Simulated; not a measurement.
Values are calculated unless marked as measured or tabulated.
Species: Pa3+. Configuration: [Hg] 5f2 6p5 7s1 (not the ground configuration). Code: a radial shooting solver on a logarithmic mesh with Libxc functionals. Model: scalar-relativistic Kohn-Sham, PBE, spin-polarised, spherical densities, finite nucleus; open shells are filled with parallel spins first (spin-orbit coupling, left out, can overturn this in heavy ions); Fermi nuclear charge, rms radius 5.6995 fm.

Unscreened Slater integrals over Kohn-Sham orbitals (hartree). They are taken over the spin-up orbitals. Empty in this configuration: 6d.

integral      value
F0(7s,7s)   0.27732
F0(7s,5f)   0.34154
G3(7s,5f)  0.029845
F0(7s,6p)   0.33046
G1(7s,6p)  0.037886
F0(7s,6s)   0.33993
G0(7s,6s)  0.018034
F0(7s,6d)   0.30654
G2(7s,6d)   0.10614
F0(5f,5f)   0.63219
F2(5f,5f)   0.31414
F4(5f,5f)   0.20382
F6(5f,5f)   0.14901
F0(5f,6p)   0.54596
F2(5f,6p)   0.25830
G2(5f,6p)   0.18859
G4(5f,6p)   0.13743
F0(5f,6s)   0.61227
G3(5f,6s)   0.20995
F0(5f,6d)   0.42853
F2(5f,6d)   0.16384
F4(5f,6d)  0.093060
G1(5f,6d)   0.10638
G3(5f,6d)  0.080127
G5(5f,6d)  0.060589
F0(6p,6p)   0.50125
F2(6p,6p)   0.27589
F0(6p,6s)   0.54269
G1(6p,6s)   0.34275
F0(6p,6d)   0.41008
F2(6p,6d)   0.20208
G1(6p,6d)   0.22060
G3(6p,6d)   0.14021
F0(6s,6s)   0.60253
F0(6s,6d)   0.42799
G2(6s,6d)   0.11273
F0(6d,6d)   0.36086
F2(6d,6d)   0.19610
F4(6d,6d)   0.13290

Derived for the open shells (J is the average intra-shell exchange parameter used in DFT+U). 5f: F4/F2 = 0.649, F6/F2 = 0.474, J = (286 F2 + 195 F4 + 250 F6)/6435 = 0.02593 hartree. 6p: J = F2/5 = 0.05518 hartree.

Timing: the calculation behind this took 0.34 s on one thread (processor not recorded).
